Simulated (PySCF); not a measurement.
[PySCF 2.14.0 with density-fitted response routines: geometry from GFN2-xTB; σ from GIAO-PBE0/pcSseg-1; non-relativistic; in vacuum; equivalent nuclei averaged; a single conformation]

δ = σ(ref) − σ, references computed at the same level: ¹H and ¹³C against TMS. Shifts are as computed. Against solution values, carbons near 30 ppm lie about +3 ppm off and those near 130 ppm about +5 ppm (rms about the fit 2.1 ppm; single classes can miss by 10 ppm). Of 1328 compounds with measured shifts, 309 miss one by over three times the rms of a fit or turn the order of signals round; such compounds aren't used in these exercises. Signals without a measured value on file couldn't be tested in this way; 1H shifts scatter by 0.2 ppm about their fit, and single ones miss by 0.5 ppm.

Question: Order these molecules by the shift of their most shielded carbon, lowest δ first.
A. C=C1C[C@@]1(C)C#N
B. C=CO[SiH](F)F
C. FC/C=C/O[SiH3]
D. CC/C(F)=C/OC

Answer: A (8.9 ppm, three-membered-ring carbon), D (17.6 ppm, methyl carbon), C (83.4 ppm, allylic sp3 CH2 bonded to F), B (104.9 ppm, β carbon of an enol-ether or enamine type C=C).

Question: Order these molecules by the shift of their most deshielded carbon-bound hydrogen, lowest δ first.
A. CC/C(F)=C/OC
B. N#C/C=C\C1CC1
C. FC/C=C/O[SiH3]

Answer: A (5.51 ppm, hydrogen on an alkene carbon bearing oxygen), B (5.92 ppm, hydrogen on an alkene CH), C (6.80 ppm, hydrogen on an alkene carbon bearing oxygen).

Question: How many ¹³C and ¹H signals does each give (equivalence by symmetry and fast rotation, but not about amide C–N or C=N bonds)? `CC/C(F)=C/OC`, `C=CO[SiH](F)F`, `C=C1C[C@@]1(C)C#N`, `FC/C=C/O[SiH3]`, `N#C/C=C\C1CC1`

Answer: CC/C(F)=C/OC: 5 C, 4 H; C=CO[SiH](F)F: 2 C, 4 H; C=C1C[C@@]1(C)C#N: 6 C, 5 H; FC/C=C/O[SiH3]: 3 C, 4 H; N#C/C=C\C1CC1: 5 C, 5 H.

Timing: 5 timed runs behind this (PBE0/pcSseg-1 NMR shielding; inputs of 10 to 16 atoms) took 7.8 to 19 s of wall time each (median 15 s), on one thread of various Arm Neoverse and Intel Xeon processors. The hosts were shared with other jobs.
